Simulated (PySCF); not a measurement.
## Telling isomers of C4H6N2O apart by NMR

- geometry from GFN2-xTB
- shielding tensors at PBE0/pcSseg-1 (GIAO)
- program: PySCF
- non-relativistic, isolated molecule, single conformer, equivalent nuclei averaged

Referencing at the same level of theory: TMS for 1H and 13C. Where no couplings were computed, multiplicities follow the n + 1 count of equivalent neighbours, and m marks all less simple cases (inequivalent or close neighbours, rings, F or P nearby). Acid and N–H amide carbonyl carbons lie up to 10 ppm further downfield in solution (hydrogen bonding). Shifts are as computed. Against solution values, carbons near 30 ppm lie about +3 ppm off and those near 130 ppm about +5 ppm. Of 1211 compounds with measured shifts, 218 miss one by over three times the rms of a fit or turn the order of signals round; such compounds aren't used in these exercises. OH and NH positions are gas-phase values without hydrogen bonding to other molecules.

(1) Tabulate the signals of `CCc1ncno1`, `COc1cnc[nH]1`, `[H]/N=C/C=C/NC=O`, `CCc1nnco1` and their relative energies.

(2) What is the quickest way to tell CCc1ncno1 from CCc1nnco1?

(3) What is the quickest way to tell COc1cnc[nH]1 from CCc1nnco1?

(4) What is the quickest way to tell COc1cnc[nH]1 from [H]/N=C/C=C/NC=O?

## Answers

(1) 
```json
{"SMILES": "CCc1ncno1", "carbon types": "1×C 1×CH 1×CH2 1×CH3", "δC": "188.7, 163.0, 25.1, 16.9", "δH": "8.34 (s, 1H), 3.11 (q, 2H), 1.40 (t, 3H)", "E rel. (kcal/mol)": "9.3"}
{"SMILES": "COc1cnc[nH]1", "carbon types": "1×C 2×CH 1×CH3", "δC": "154.5, 128.5, 106.7, 58.1", "δH": "7.83 (br s, 1H), 6.97 (m, 1H), 6.36 (m, 1H), 3.96 (s, 3H)", "E rel. (kcal/mol)": "0.0"}
{"SMILES": "[H]/N=C/C=C/NC=O", "carbon types": "4×CH", "δC": "170.4, 158.6, 139.9, 122.1", "δH": "10.99 (br s, 1H), 8.51 (d, 1H), 8.19 (d, 1H), 7.69 (m, 1H), 6.48 (br, 1H), 5.99 (m, 1H)", "E rel. (kcal/mol)": "0.7"}
{"SMILES": "CCc1nnco1", "carbon types": "1×C 1×CH 1×CH2 1×CH3", "δC": "175.0, 158.4, 23.9, 17.1", "δH": "8.17 (s, 1H), 3.05 (q, 2H), 1.36 (t, 3H)", "E rel. (kcal/mol)": "4.3"}
```

Energies are electronic energies at PBE0/pcSseg-1 on these geometries, without zero-point or thermal terms, each for the one conformer computed, which needn't be the lowest.

(2) Both give the same number of carbon signals, with the same numbers of each carbon type, so the positions decide. The first has a substituted aromatic carbon next to the ring oxygen (C) at 188.7 ppm, the second a substituted aromatic carbon next to the ring oxygen (C) at 175.0 ppm.

(3) Both give the same number of carbon signals, but DEPT or the intensities differ. The first has an aromatic CH next to a ring nitrogen at 106.7 ppm, the second an sp3 CH2 on an aromatic ring at 23.9 ppm. Their most deshielded carbons lie at 154.5 and 175.0 ppm. In the proton spectra the most deshielded non-exchanging signals are 6.97 (m, 1H) and 8.17 (s, 1H).

(4) Both give the same number of carbon signals, but DEPT or the intensities differ. The first has an aromatic carbon bearing oxygen (C) at 154.5 ppm, the second a C=N carbon (CH) at 170.4 ppm. In the proton spectra the most deshielded non-exchanging signals are 6.97 (m, 1H) and 8.51 (d, 1H).

Time and hardware: 4 timed runs behind this (PBE0/pcSseg-1 NMR shielding; inputs of 13 atoms) needed 16 to 53 s of wall time each, on one thread of Arm Neoverse N1 or Intel Xeon at 2.5 GHz (where recorded). Some hosts were shared with other jobs.
